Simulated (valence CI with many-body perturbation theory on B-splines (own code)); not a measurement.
Sensitivity of CI+MBPT for Og⁸⁶⁺

Computed by valence CI with perturbative core correlation (CI+MBPT): four valence electrons over a frozen Dirac-Fock core [Ar] 3d10, a basis of 6 s, 6 p, 5 d, 3 f, 1 g functions for each j, with the one-electron correlation potential Σ1, the two-electron term Σ2, the three-electron term Σ3, Breit, model QED; selected CI, second order for the rest, scaled by the run's own slope (own B-spline code, finite nucleus).

The last digits are not significant, and no measured levels were compared; by estimate large intervals hold to a few tenths of a per cent, small ones and those within an open d or f shell to about a per cent. The start configuration was taken from a lighter ion of the sequence.

The reference run has the lowest level (4s^2 4p1/2^2) J=0 and an ionisation energy of 9008.00 eV. Its largest variational space holds 9998 state functions.

Levels are named by their leading jj configuration (3d3/2^4 stands for four electrons in 3d with j = 3/2), which in mixed levels can hold well under half, so a name can repeat and another be missing.

Changed runs:
A. correlating orbitals by l 3 3 3 2 1 → 3 2 2 3 0; orbitals per symmetry with explicit Σ2 and valence Breit (the others get mean screening factors) 5 → 2
B. shift of the energy in Σ1 (hartree) 0 → 45; natural orbitals for correlation on → off
C. core polarisation of operators on → off
D. scale of Σ1 1 → 0 (bad on purpose)

Excitation energies of the reference run in cm⁻¹, and shifts in cm⁻¹:

```tsv
Level	Reference	A	B	C	D
(4s^2 4p1/2 4p3/2) J=1	10569500	-220	-201	0	-8952
(4s^2 4p1/2 4p3/2) J=2	10625100	-23	-100	0	-8941
(4s 4p1/2^2 4p3/2) J=2	12362300	+39	-857	0	-5767
(4s 4p1/2^2 4p3/2) J=1	12568500	+334	-595	0	-5722
(4s^2 4p1/2 4d3/2) J=2	13140800	+69	+100	0	-4549
(4s^2 4p1/2 4d3/2) J=1	13441600	+984	+563	0	-4659
(4s 4p1/2^2 4d3/2) J=1	14953800	+449	-446	0	-1374
(4s 4p1/2^2 4d3/2) J=2	15021300	+733	-306	0	-1391
(4s^2 4p1/2 4d5/2) J=2	15076800	+293	+717	0	-7350
(4s^2 4p1/2 4d5/2) J=3	15100200	+610	+938	0	-7356
(4s 4p1/2^2 4d5/2) J=3	16851900	+387	+114	0	-4211
(4s 4p1/2^2 4d5/2) J=2	16975300	+1053	+431	0	-4189
Ionisation energy (eV)	9008.00	-0.06	-0.06	0	-2.96
```

No effect on these energies: C.

Cost: 5 timed runs behind this took 20 to 26 s of wall time each (median 25 s), on one thread of Arm Neoverse V1. The hosts were shared, so the times are rough.
